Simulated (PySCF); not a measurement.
C₇H₆F₄.
Atom-mapped SMILES: `[F:1][C@@H:2]1[CH:3]=[CH:4][CH2:5][CH:6]=[C:7]1[C:8]([F:9])([F:10])[F:11]` (hydrogens: H12 on C2; H13 on C3; H14 on C4; H15, H16 on C5; H17 on C6)

The same species was optimised twice, with GFN2-xTB and with PBE0-D3(BJ)/def2-SVP (PySCF), and the same property calculations (PySCF, gas phase) were run on both structures.

| coordinate | GFN2-xTB | PBE0-D3(BJ)/def2-SVP | change |
| --- | --- | --- | --- |
| C3=C4 (Å) | 1.321 | 1.334 | +0.013 |
| C6=C7 (Å) | 1.327 | 1.337 | +0.010 |
| C8–F11 (Å) | 1.345 | 1.337 | -0.008 |
| C8–F9 (Å) | 1.340 | 1.332 | -0.008 |
| F1–C2 (Å) | 1.393 | 1.388 | -0.005 |
| C2–C3 (Å) | 1.497 | 1.493 | -0.004 |
| C2–C7 (Å) | 1.505 | 1.501 | -0.004 |
| C7–C8 (Å) | 1.505 | 1.503 | -0.002 |
| C8–F10 (Å) | 1.344 | 1.341 | -0.003 |
| C5–C6 (Å) | 1.487 | 1.488 | +0.001 |
| C4–C5 (Å) | 1.493 | 1.492 | -0.001 |
| C7–C8–F10 (°) | 112.0 | 110.6 | -1.4 |
| F10–C8–F11 (°) | 106.1 | 107.3 | +1.2 |
| F9–C8–F11 (°) | 106.1 | 107.2 | +1.1 |
| C7–C8–F9 (°) | 113.3 | 112.1 | -1.2 |
| C3–C4–C5 (°) | 123.7 | 123.0 | -0.7 |
| C2–C7–C8 (°) | 115.5 | 116.1 | +0.6 |
| F9–C8–F10 (°) | 106.6 | 107.1 | +0.5 |
| C4–C5–C6 (°) | 113.2 | 113.7 | +0.5 |
| C6–C7–C8–F9 (°) | -102 | -111 | -9 |

Rotational constants: A = 1841, B = 881.9, C = 694.1 MHz (GFN2-xTB) against A = 1834, B = 893.6, C = 694.1 MHz (PBE0-D3(BJ)/def2-SVP). Point groups within 0.08 Å: C1 and C1.

On the GFN2-xTB structure: HOMO (eV) -8.07 [PBE0/pcSseg-1]; LUMO (eV) -0.82 [PBE0/pcSseg-1]; dipole (D) 4.34 [PBE0/pcSseg-1]; GIAO shielding of F1 (ppm) 355.1 [PBE0/pcSseg-1]; GIAO shielding of C2 (ppm) 106.0 [PBE0/pcSseg-1]; GIAO shielding of C3 (ppm) 54.3 [PBE0/pcSseg-1]; GIAO shielding of C4 (ppm) 51.0 [PBE0/pcSseg-1]; GIAO shielding of C5 (ppm) 155.1 [PBE0/pcSseg-1]; GIAO shielding of C6 (ppm) 44.6 [PBE0/pcSseg-1]; GIAO shielding of C7 (ppm) 51.8 [PBE0/pcSseg-1]; GIAO shielding of C8 (ppm) 54.3 [PBE0/pcSseg-1].

**Question.** What do these properties become on the PBE0-D3(BJ)/def2-SVP structure?

**Answer.** 
```tsv
property	level	on GFN2-xTB	on PBE0-D3(BJ)/def2-SVP	change
HOMO (eV)	PBE0/pcSseg-1	-8.07	-7.93	+0.14
LUMO (eV)	PBE0/pcSseg-1	-0.82	-0.76	+0.06
dipole (D)	PBE0/pcSseg-1	4.34	4.25	-0.09
energy, GFN2-xTB geometry as zero (kcal/mol)	PBE0/pcSseg-1	0.0	-0.4	-0.4
GIAO shielding of F1 (ppm)	PBE0/pcSseg-1	355.1	361.0	+5.9
GIAO shielding of C2 (ppm)	PBE0/pcSseg-1	106.0	105.5	-0.5
GIAO shielding of C3 (ppm)	PBE0/pcSseg-1	54.3	51.0	-3.3
GIAO shielding of C4 (ppm)	PBE0/pcSseg-1	51.0	49.5	-1.5
GIAO shielding of C5 (ppm)	PBE0/pcSseg-1	155.1	154.1	-1.0
GIAO shielding of C6 (ppm)	PBE0/pcSseg-1	44.6	45.0	+0.4
GIAO shielding of C7 (ppm)	PBE0/pcSseg-1	51.8	50.0	-1.8
GIAO shielding of C8 (ppm)	PBE0/pcSseg-1	54.3	56.3	+2.0
```

The heavy atoms differ by 0.083 Å rms after alignment. Among bonds between heavy atoms C3=C4 changes most (+0.013 Å). Changes are differences of the printed values. Neither structure is proved a minimum here.

The values belong to the conformer `[F:1][C@@H:2]1[CH:3]=[CH:4][CH2:5][CH:6]=[C:7]1[C:8]([F:9])([F:10])[F:11]`: C6–C7–C8–F9 -111°.

Wall times with 17 atoms in the input: PBE0/pcSseg-1 NMR shielding (2 runs), 18 to 38 s each on 1 to 2 threads; PBE0-D3(BJ)/def2-SVP geometry optimisation, 93 s on 2 threads. They ran on Intel Xeon Platinum 8581C (where recorded). Each time covers all that its run computed. Some hosts were shared with other jobs.
